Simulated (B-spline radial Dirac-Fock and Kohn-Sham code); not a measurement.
Calculated with a radial atomic solver, using Dirac-Fock ΔSCF + Breit + QED. Free atoms and ions in their tabulated ground configurations, energies from the vacuum level.

Q: Order these levels by binding energy, lowest first.
A. Kr⁶⁺ 2s
B. W²⁺ 3d3/2
C. Hf⁶⁺ 3d3/2
D. Ho⁷⁺ 3d3/2
E. Mo⁷⁺ 2p1/2
F. Fr⁴⁺ 3d5/2

A: D (1511.4 eV), C (1816.0 eV), B (1896.5 eV), A (2030.4 eV), E (2753.1 eV), F (3046.4 eV).
